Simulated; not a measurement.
Reactions of C$_{2}$H$_{5}$FSn, SMILES `C[CH2][Sn][F]`.

Program: an electronic-structure code. Geometries: PBE0-D4/def2-TZVP. ΔE: electronic, gas phase. CCSD(T)/CBS adds triple-zeta CCSD(T) − MP2 to the extrapolated MP2 energy (def2 sets, frozen cores). This one scheme is used for every species. DFT in def2-TZVPP. Elements past krypton have def2 core potentials. For Br, Mg, Sn outer-core shells are correlated without core-valence functions, which leaves a few kJ/mol of doubt a bond. Scalar relativity is left out up to krypton. Each species was taken in one conformer, which may not be the lowest.

```tsv
reaction	PBE0-D4 (kJ/mol)	ωB97X-V (kJ/mol)	ωB97M-V (kJ/mol)	CCSD/CBS(def2) (kJ/mol)	CCSD(T)/CBS(def2) (kJ/mol)
`C[CH2][Sn][F]` + `BB(C)OC` → `C[O][Sn][F]` + `BB(C)CC`	13	11	14	14	13
`C[CH2][Sn][F]` + `[OH][Mg][Br]` → `[F][Sn][Br]` + `C[CH2][Mg][OH]`	46	53	49	51	49
`C[CH2][Sn][F]` + `C[CH](C)[Sn][OH]` → `C[CH](C)[Sn][F]` + `C[CH2][Sn][OH]`	-3	-3	-3	-3	-4
`C[CH2][Sn][F]` + CH₃SH → `C[S][Sn][F]` + `CC`	-149	-140	-141	-140	-143
`C[CH2][Sn][F]` + `OC(=S)O[SiH3]` → `[F][Sn][O][SiH3]` + `CCC(O)=S`	-92	-102	-100	-112	-112
`C[CH2][Sn][F]` + CH₄ → `C[CH2][Sn][CH3]` + H–F	137	150	145	138	136
`C[CH2][Sn][F]` + `CCCOC` → `CCCOCC` + `[CH3][Sn][F]`	-20	-21	-22	-21	-21
`C[CH2][Sn][F]` + `CCN(C)C` → `C[N](C)[Sn][F]` + `CCCC`	-109	-107	-107	-111	-114
`C[CH2][Sn][F]` + `C[Si](C)(F)Br` → `C[CH2][Sn][Br]` + `C[Si](C)(F)F`	-102	-96	-100	-107	-104
`C[CH2][Sn][F]` + `CB(N)[SiH2]Cl` → `C[CH2][Sn][CH3]` + `NB(F)[SiH2]Cl`	5	9	5	4	5
```

Largest T1 diagnostic: 0.017, for `C[O][Sn][F]`.

Wall times of runs on species here (2 to 18 atoms): PBE0-D4/def2-TZVPP single point (30 runs), 0.15 to 9 s each on 2 to 8 threads, plus one NVIDIA H100 GPU for one of the runs; PBE0-D4/def2-TZVP vibrational analysis (21 runs), 1.2 s to 3.6 min each on 2 to 8 threads, plus one NVIDIA H100 GPU for 2 of the runs. They ran on various AMD EPYC, Arm Neoverse and Intel Xeon processors (where recorded). Some hosts and some GPUs were shared, and the program was a development build.
